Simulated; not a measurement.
The numbers below are computed, except where a source is named.
Es III, configuration [Rn] 5f11 (the NIST ground configuration).

Level of theory: Dirac Kohn-Sham, PBE, spin-unpolarised, spherical densities, finite nucleus; open shells fill j = l - 1/2 first; Fermi nuclear charge, rms radius 5.85 fm (estimated from 0.836 A^(1/3) + 0.57 fm) (a radial shooting solver on a logarithmic mesh with Libxc functionals).

Energy parts (eV):
total: -924342.80
kinetic: 1181293.29
electron-nucleus: -2430586.83
Hartree: 339908.92
exchange-correlation: -14958.18

Orbitals (lengths in bohr, moments of r in powers of bohr):
\begin{tabular}{lrrr}
orbital & occ. & eigenvalue (eV) & <r^4> \\ \hline
1s1/2 & 2 & -138601.0 & 1.315e-07 \\
2s1/2 & 2 & -26646.33 & 0.00001713 \\
2p1/2 & 2 & -25799.47 & 9.523e-06 \\
2p3/2 & 4 & -20250.48 & 0.00002060 \\
3s1/2 & 2 & -6889.835 & 0.0006080 \\
3p1/2 & 2 & -6493.977 & 0.0005068 \\
3p3/2 & 4 & -5191.035 & 0.0008867 \\
3d3/2 & 4 & -4565.734 & 0.0005501 \\
3d5/2 & 6 & -4313.415 & 0.0006422 \\
4s1/2 & 2 & -1837.108 & 0.01189 \\
4p1/2 & 2 & -1652.808 & 0.01185 \\
4p3/2 & 4 & -1300.756 & 0.01947 \\
4d3/2 & 4 & -1008.894 & 0.01956 \\
4d5/2 & 6 & -946.0309 & 0.02231 \\
4f5/2 & 6 & -561.4683 & 0.02106 \\
4f7/2 & 8 & -544.1227 & 0.02241 \\
5s1/2 & 2 & -430.1563 & 0.1962 \\
5p1/2 & 2 & -354.3848 & 0.2272 \\
5p3/2 & 4 & -264.1433 & 0.3788 \\
5d3/2 & 4 & -153.0378 & 0.5919 \\
5d5/2 & 6 & -139.6640 & 0.6886 \\
5f5/2 & 6 & -19.6951 & 5.581 \\
5f7/2 & 5 & -17.9077 & 6.788 \\
6s1/2 & 2 & -72.0081 & 4.879 \\
6p1/2 & 2 & -49.6525 & 7.930 \\
6p3/2 & 4 & -35.8491 & 16.16 \\
\end{tabular}

The highest occupied level is 5f7/2 at -17.908 eV. Summed over all electrons, <r^2> = 53.42 bohr^2, which gives a Langevin (diamagnetic) susceptibility term of -42.3 x 10^-6 cm^3/mol.

Run time: the calculation behind this took 0.18 s of wall time on one thread (processor not recorded).
